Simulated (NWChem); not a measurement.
```csv
,SMILES,formula,geometry optimised at
A,O[SiH3],SiH4O,PBE0/def2-SVP
B,[SiH](O)(O)O,SiH4O3,PBE0/def2-SVP
C,CO[Si]Cl,"CH3ClOSi, singlet",PBE0/def2-SVP
D,[Si@@](N)(Cl)(F)C#C,C2H3ClFNSi,B3LYP/6-31G* (spherical d)
```

Question: Rank by solvation free energy in water, lowest first, as NWChem gives it at B3LYP/def2-SVP with SMD on gas-phase geometries. Flexible species stand in one conformer each, which need not be the lowest.

Answer: B (-10.9 kcal/mol), A (-2.9 kcal/mol), D (-2.0 kcal/mol), C (-0.6 kcal/mol)
